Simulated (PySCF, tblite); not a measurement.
Calculated molecular-ion clusters (M+•, centroid m/z and relative intensity) of several compounds:

1. 137.0294 (100.0), 138.0321 (8.8), 139.0259 (4.9), 140.0285 (0.4)
2. 296.0807 (100.0), 297.0841 (20.7), 298.0875 (2.0)
3. 97.0886 (100.0), 98.0917 (7.0)
4. 162.0327 (100.0), 163.0336 (15.7), 164.0304 (7.8), 165.0316 (0.8)
5. 120.0336 (100.0), 121.0371 (5.5), 122.0308 (32.3), 123.0342 (1.8)
6. 57.9872 (100.0), 58.9895 (3.0), 59.9830 (4.5)

Lines and terms under 0.3 % are left out. Candidates, as SMILES:
A. `c12c(cccc1)c1c3c(ccc1c(c2)C(F)(F)F)cccc3`
B. `C=C=S`
C. `N#CCCC#CCC=S`
D. `N[C@H]1C[C@@H]2C[C@@H]2C1`
E. `CO[Si@@H]1CC(C[SiH3])=C1F`
F. `CCCCC(=O)Cl`

Task: Match clusters and compounds, and give each formula.

Result: 
1 = C, C7H7NS, monoisotopic mass of the neutral 137.0299 u; relative to that species, one 13C gives 7.6 % at +1, one 33S gives 0.8 % at +1, one 15N gives 0.4 % at +1 and one 34S gives 4.5 % at +2.
2 = A, C19H11F3, monoisotopic mass of the neutral 296.0813 u; relative to that species, one 13C gives 20.5 % at +1.
3 = D, C6H11N, monoisotopic mass of the neutral 97.0891 u; relative to that species, one 13C gives 6.5 % at +1 and one 15N gives 0.4 % at +1.
4 = E, C5H11FOSi2, monoisotopic mass of the neutral 162.0332 u; relative to that species, one 29Si gives 10.2 % at +1, one 13C gives 5.4 % at +1 and one 30Si gives 6.7 % at +2.
5 = F, C5H9ClO, monoisotopic mass of the neutral 120.0342 u; relative to that species, one 13C gives 5.4 % at +1 and one 37Cl gives 32.0 % at +2.
6 = B, C2H2S, monoisotopic mass of the neutral 57.9877 u; relative to that species, one 13C gives 2.2 % at +1, one 33S gives 0.8 % at +1 and one 34S gives 4.5 % at +2.

Task: What is the mean mass of the whole cluster 5, and how does it compare with the molar mass?

Result: 120.577 u over all lines, faint ones too (the ion lacks one electron, 0.0005 u); standard atomic weights give 120.576 g/mol for C5H9ClO.

Task: Give the exact less the nominal mass of each, in mDa.

Result: C19H11F3 +81.3, C2H2S -12.3, C7H7NS +29.9, C6H11N +89.1, C5H11FOSi2 +33.2, C5H9ClO +34.2 (neutral, monoisotopic).

Abundances used (%; other tables differ somewhat): 14N 99.632, 15N 0.368; 12C 98.93, 13C 1.07; 32S 94.93, 33S 0.76, 34S 4.29, 36S 0.02; 1H 99.9885, 2H 0.0115; 16O 99.757, 17O 0.038, 18O 0.205; 28Si 92.2297, 29Si 4.6832, 30Si 3.0872; 35Cl 75.78, 37Cl 24.22.

A cluster can't tell isomers apart.
